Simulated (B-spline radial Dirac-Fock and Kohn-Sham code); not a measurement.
Model: Dirac-Fock ΔSCF + Breit + QED. Program: an atomic code on a B-spline grid. Two-hole levels are in intermediate coupling, intensities from independent-particle Coulomb rates.

**Question.** These computed lines form the K-LL Auger spectrum of a free neutral atom. Which element, and how are the lines assigned?

```tsv
kinetic energy (eV)	relative intensity
124765.4	58
125817.7	100
125892.0	24
126668.6	5
139701.6	15
139857.1	7
140757.5	41
154689.1	8
```

**Answer.** Ts ([Rn] 5f14 6d10 7s2 7p5). From low to high energy: K-L1L1 ¹S0, K-L1L2 ³P1, K-L1L2 ³P0, K-L2L2 ³P0, K-L1L3 ¹P1, K-L1L3 ³P2, K-L2L3 ¹D2, K-L3L3 ³P2. The labels give the leading jj configuration and the leading LS term by weight; in heavy atoms the literature often keeps the label of the LS limit instead.
